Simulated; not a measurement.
Cost and result for the atomization energy of `CC(C)(C)[NH][Sn]([CH3])([CH3])[Cl]` (25 atoms, 24 bonds).

```xyz
25

C    -1.327   -0.614   -1.212
C    -0.256    0.462   -1.324
C     0.489    0.301   -2.647
C    -0.912    1.842   -1.269
N     0.713    0.290   -0.240
Sn    0.301   -0.264    1.651
C     2.004    0.271    2.808
C    -0.364   -2.279    1.785
Cl   -1.505    1.006    2.520
H    -2.015   -0.556   -2.057
H    -0.877   -1.610   -1.207
H    -1.921   -0.487   -0.302
H    -0.185    0.430   -3.498
H     0.947   -0.689   -2.707
H     1.284    1.048   -2.733
H    -1.622    1.978   -2.090
H    -1.444    1.977   -0.325
H    -0.155    2.627   -1.348
H     1.395    1.039   -0.262
H     2.183    1.342    2.714
H     2.881   -0.276    2.460
H     1.822    0.033    3.856
H    -0.302   -2.613    2.820
H     0.264   -2.914    1.159
H    -1.397   -2.342    1.448
```

The species carries charge 0 and has multiplicity 1. Correlated methods include outer-core shells of Sn, which these sets cover unevenly. Sn takes the def2 core potential. All single points use the PBE0-D4/def2-TZVP geometry. It is one conformer, not always the lowest. Program: an electronic-structure code. All runs use 6 threads of an AMD EPYC 7R13 on a shared host and a share of an NVIDIA H100 80 GB. Times are those of one run each, without the atoms' runs, and a repeat can differ threefold. Electronic energies, without spin–orbit coupling; frozen cores. CCSD(T)/CBS adds CCSD(T) − MP2 in def2-TZVPP to the MP2 limit, and its time is that of the two runs behind it. T1 = 0.011. With those shells the extrapolation isn't a true limit. B3LYP takes the VWN-RPA correlation (the form of Gaussian; ORCA's B3LYP/G).

CCSD(T)/CBS is a level of theory with its own doubt, some kJ/mol a heavy atom from the limit and from the frozen cores, so smaller differences don't rank the functionals.

```tsv
level	functions	atomization (kcal/mol)	difference from CCSD(T)/CBS	per bond
PBE-D4/def2-TZVPP (with forces)	533	2278.8	28.6	1.2
CCSD(T)/CBS(def2)	–	2250.2	0.0	0.0
CCSD(T)/def2-SVP	222	2137.6	-112.6	-4.7
PBE0-D4/def2-TZVPP	533	2252.5	2.3	0.1
r2SCAN-D4/def2-TZVPP (with forces)	533	2244.3	-5.9	-0.2
B2PLYP/def2-TZVPP	533	2215.2	-35.0	-1.5
B3LYP-D4/def2-TZVPP (with forces)	533	2241.3	-8.9	-0.4
B97M-V/def2-TZVPP	533	2250.1	-0.1	0.0
LDA (SPW92)/def2-TZVPP	533	2544.6	294.4	12.3
revPBE-D4/def2-TZVPP	533	2230.5	-19.7	-0.8
BLYP-D4/def2-TZVPP	533	2229.2	-21.0	-0.9
MP2/def2-QZVPP	1031	2247.7	-2.5	-0.1
CCSD(T)/def2-TZVPP	533	2195.6	-54.6	-2.3
```

Problem. Order the runs by time, with rough figures. (Estimate.)

Solution. The program gave: revPBE-D4/def2-TZVPP 5.5 s; LDA (SPW92)/def2-TZVPP 6 s; PBE-D4/def2-TZVPP (with forces) 6 s; BLYP-D4/def2-TZVPP 6.5 s; PBE0-D4/def2-TZVPP 6.5 s; B2PLYP/def2-TZVPP 6.5 s; CCSD(T)/def2-SVP 6.5 s; B97M-V/def2-TZVPP 7.5 s; MP2/def2-QZVPP 7.5 s; r2SCAN-D4/def2-TZVPP (with forces) 8.5 s; B3LYP-D4/def2-TZVPP (with forces) 10 s; CCSD(T)/def2-TZVPP 87 s; CCSD(T)/CBS(def2) 95 s.

At CCSD(T), def2-SVP lies −112.6 kcal/mol from the extrapolated value and def2-TZVPP −54.6 kcal/mol: correlation converges slowly with the basis, and small sets miss more of it in the bonded molecule than in its fragments. From BLYP to BHLYP (50 % exact exchange), in def2-TZVPP and without D4, the atomization energy moves by −22.5 kcal/mol: exact exchange takes away binding that semilocal exchange gives to molecules. Leaving LDA and LC-ωPBE aside and taking each functional with its dispersion term where it has one, the values, not all of them listed here, spread over 86.7 kcal/mol, from BHLYP-D4 to PBE-D4. LDA lies +282.5 kcal/mol from PBE without D4, its usual overbinding.

Spin–orbit coupling would lower the free Sn atoms strongly, and the atomization energy with them, by more than many differences here. For some Ge, Se and Sn compounds the MP2-based and the directly extrapolated limit differ by 10 to 25 kJ/mol.
